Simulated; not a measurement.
**What each rung costs, and what it gives**

The pair of HBr (SMILES Br, atoms 1–2) and CH₂F₂ (SMILES FCF, atoms 3–7), both closed shells, in one local arrangement (a lower one may exist), relaxed at PBE0-D4/def2-TZVP:

Br1  (0.322, -0.322, -3.287)
H2  (-0.076, -0.032, -1.952)
F3  (0.470, -1.076, 0.689)
C4  (-0.044, 0.094, 1.122)
F5  (-0.619, 0.722, 0.063)
H6  (-0.818, -0.109, 1.866)
H7  (0.766, 0.722, 1.500)
(Å)

Interaction energies are counterpoise-corrected; the time is that of the whole pair.

Computed with an electronic-structure code (basis: as named in each row); correlated methods freeze the cores. Filled d shells of the heavier atoms are correlated. The def2 sets are not built for correlating such inner shells, so the correlated values are less sure here. B3LYP uses VWN-RPA correlation. Extrapolation: Hartree–Fock as exp(−7.88 √X), correlation as X^−2.97.

Times are rough, for one single point on 4 threads of a shared host (Arm Neoverse V1).

The estimate by CCSD(T) at an estimated basis limit (MP2 extrapolated from triple and quadruple zeta, plus CCSD(T) − MP2 in triple zeta) is -0.091 eV.

```
   method        basis  time (s)  interaction energy (eV)  method less estimate
       HF       STO-3G   under 1                   -0.009                 0.082
   PBE-D4       STO-3G   under 1                   -0.113                -0.022
    SPW92     def2-SVP   under 1                   -0.145                -0.054
   PBE-D4     def2-SVP   under 1                   -0.107                -0.016
 B3LYP-D4        6-31G   under 1                   -0.114                -0.023
  PBE0-D4     def2-SVP   under 1                   -0.107                -0.016
revPBE-D4  def2-TZVPPD         2                   -0.075                 0.016
   PBE-D4  def2-TZVPPD         2                   -0.093                -0.002
  BLYP-D4  def2-TZVPPD         2                   -0.079                 0.012
  PBE0-D4  def2-TZVPPD         2                   -0.091                 0.000
 B3LYP-D4  def2-TZVPPD         2                   -0.087                 0.004
 HSE06-D4  def2-TZVPPD         2                   -0.091                 0.000
  wB97M-V     def2-SVP         3                   -0.097                -0.006
  CCSD(T)     def2-SVP         3                   -0.060                 0.031
r2SCAN-D4  def2-TZVPPD         3                   -0.091                 0.000
   B2PLYP  def2-TZVPPD         4                   -0.064                 0.027
  wB97X-V  def2-TZVPPD         6                   -0.087                 0.004
   B97M-V  def2-TZVPPD         7                   -0.088                 0.003
  wB97M-V  def2-TZVPPD         7                   -0.084                 0.007
      MP2  def2-QZVPPD        13                   -0.091                 0.000
  CCSD(T)  def2-TZVPPD       150                   -0.078                 0.013
```

No T1 diagnostic of these runs exceeds 0.012.
